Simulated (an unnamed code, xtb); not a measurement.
One start, two levels: [trisilylamine]+ (intended: bonds 9 H–Si, 3 N–Si), torsions set: Si1-N2-Si3-H8 = 60 deg, Si1-N2-Si4-H11 = -60 deg.

```xyz
13

Si    -1.4426     0.8022     0.5537
N     -0.0836    -0.0673    -0.1102
Si     0.4258    -1.5587     0.6386
Si     0.9926     0.7445    -1.2179
H     -2.4307    -0.1870     0.9779
H     -1.0295     1.6221     1.6971
H     -1.9776     1.6541    -0.5061
H     -0.7015    -2.4864     0.5785
H      1.5622    -2.0670    -0.1262
H      0.8185    -1.3348     2.0336
H      0.2681     1.2046    -2.4068
H      1.5701     1.8852    -0.5107
H      2.0288    -0.2115    -1.6016
```
Charge +1, spin multiplicity 2.

With GFN2-xTB as run in xtb 6.7.1 the first stationary point (minimum) lies 5.22 kcal/mol below the start; the intended bonds are there; point group C3h.

Q: What does PBE0/def2-TZVP, unrestricted (unnamed code) give from the same start?

A: The same connectivity: the first stationary point (first-order saddle, 72i cm⁻¹; Cs) lies 9.50 kcal/mol below the start; after following the imaginary mode down by a further 0.46 kcal/mol, the intended bonds are there; point group C3h.
Bond lengths (Å): Si1–N2 1.811, Si1–H5 1.482, Si1–H6 1.482, Si1–H7 1.475, N2–Si3 1.811, N2–Si4 1.811, Si3–H8 1.482, Si3–H9 1.482, Si3–H10 1.475, Si4–H11 1.482, Si4–H12 1.482, Si4–H13 1.475; angles (°): N2–Si1–H5 103.6, N2–Si1–H6 103.5, N2–Si1–H7 106.8, H5–Si1–H6 112.3, H5–Si1–H7 114.6, H6–Si1–H7 114.5, Si1–N2–Si3 120.0, Si1–N2–Si4 120.0, Si3–N2–Si4 120.0, N2–Si3–H8 103.6, N2–Si3–H9 103.5, N2–Si3–H10 106.8, H8–Si3–H9 112.3, H8–Si3–H10 114.6 (the first ones only). GFN2-xTB: This xTB method has no spin polarisation; the multiplicity only sets the occupations.
PBE0: <S²> = 0.76. Bonds are judged by distance (1.2 times the sum of covalent radii, 1.32 for bridging hydrogen, 1.5 where pieces are held stiffly; atoms across a flat four-ring of two O, N, S or halogen bridges, and doubly bridged s-block atoms, are not joined).
